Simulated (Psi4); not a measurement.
V, quartet.

The Psi4 input:
```
memory 2 GB

molecule mol {
0 4
V     0.000000    0.000000    0.000000
}

set {
  basis 6-31g*
  reference uks
}

energy('b3lyp')
print_variables()
```

### Question
What does this run give for the number of basis functions, <S^2>, total energy?

### Answer

```json
{
  "number_of_basis_functions": "39",
  "<S^2>": "3.754",
  "total_energy": "-943.8256 Eh"
}
```

These values belong to the state on which the SCF converged, which isn't shown to be the lowest.
